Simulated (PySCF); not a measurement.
Cartesian coordinates (Å):
```xyz
8

C     -1.0909    -0.5280    -0.0702
Si    -0.5030     0.7912     1.3132
C      0.9136     1.1845     0.2453
Si     0.6593    -0.3422    -0.5472
H     -1.4987    -1.4841     0.2549
H     -1.7863    -0.0234    -0.7405
H      1.7267     1.8889     0.3460
H      1.6166    -1.4629    -0.8122
```
Charge 0, multiplicity 1.

Problem. Estimate the HOMO, vertical ionisation energy (Delta-SCF) and HOMO–LUMO gap that PBE0-D4/def2-TZVP run with PySCF returns for this input.

Solution. 
| Item | Value |
|---|---|
| HOMO | -6.03 eV |
| vertical ionisation energy (Delta-SCF) | 7.94 eV |
| HOMO–LUMO gap | 4.21 eV |
